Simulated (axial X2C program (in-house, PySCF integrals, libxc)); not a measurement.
Photoelectron levels of NhF by EOM-IP-CCSD

Computed with an in-house all-electron X2C program for linear molecules (integrals from PySCF): two-component X2C with atomic mean-field Coulomb and Gaunt terms, Gaussian nuclei, basis Nh dyall-cv3z, F dyall-av3z with contracted cores.

R = 2.524 Å (1.150 times 2.195 Å, the PBE0 minimum at charge 0 for the lowest determinant).

Vertical ionisation energies of NhF to the states of NhF⁺:

```
Ω of NhF⁺  vertical IE (eV)  above lowest (cm⁻¹)                   ionised spinor  one-hole weight
      1/2             9.886                    0     74% F pσ, 14% F pπ, 6% Nh pσ             0.92
      3/2             9.984                  790                         99% F pπ             0.92
      1/2            10.023                 1109               86% F pπ, 12% F pσ             0.92
      1/2            17.296                59765    65% Nh sσ, 15% Nh dσ, 9% F pσ             0.94
      3/2            17.721                63195             82% Nh dπ, 18% Nh dδ             0.94
      1/2            17.741                63356  43% Nh dσ, 30% Nh dπ, 24% Nh sσ             0.94
```

What is the splitting of the first π pair in the table, and is it regular or inverted?

E(3/2) − E(1/2) = 790 − 1109 = -319 cm⁻¹ at EOM-IP-CCSD: inverted, Ω = 3/2 lower. Splittings at this level can be off by ten to twenty per cent.

This point took 26 s on 1 thread of Arm Neoverse V1 (shared host).

Reference electrons by ω block (each with its −ω partner): 1/2: 33, 3/2: 18, 5/2: 8, 7/2: 2. 20 electrons of NhF correlated (inner shells frozen), 88 natural virtual spinors (a truncated set); levels can be off by some tenths of an eV. Roots sought by Ω: (1/2: 4, 3/2: 3, 5/2: 1); rows need 60 % one-particle weight and stop where some Ω has no more roots. Missing are any skipped roots, higher Ω and states of a further excitation; these come out far too high here and may in truth be low or lowest. T1 of the reference 0.018 (Lee–Taylor). Number of frozen shells: Nh 6 s, 5 p, 3 d, 2 f; F 1 s.
